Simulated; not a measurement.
All-electron atom: Ga4+ in [Ar] 3d9. Calculated with a radial shooting solver on a logarithmic mesh with Libxc functionals: scalar-relativistic Kohn-Sham, exchange-only LDA, spin-polarised, spherical densities, finite nucleus; open shells are filled with parallel spins first; Fermi nuclear charge, rms radius 3.9973 fm.

Unscreened Slater integrals over Kohn-Sham orbitals (hartree). They are taken over the spin-up orbitals.

integral     value
F0(3d,3d)   1.2388
F2(3d,3d)  0.58123
F4(3d,3d)  0.36315
F0(3d,3p)   1.2855
F2(3d,3p)  0.61162
G1(3d,3p)  0.75004
G3(3d,3p)  0.45900
F0(3d,3s)   1.3052
G2(3d,3s)  0.57087
F0(3p,3p)   1.3464
F2(3p,3p)  0.67272
F0(3p,3s)   1.3669
G1(3p,3s)  0.90360
F0(3s,3s)   1.3894

Derived for the open shells (J is the average intra-shell exchange parameter used in DFT+U). 3d: Racah B = F2/49 - 5 F4/441 = 0.007744 hartree, C = 35 F4/441 = 0.02882 hartree, C/B = 3.72, F4/F2 = 0.625, J = (F2 + F4)/14 = 0.06746 hartree.

Cost: the calculation behind this took 0.16 s on one thread of Arm Neoverse N1. The host was shared, so the time is rough.
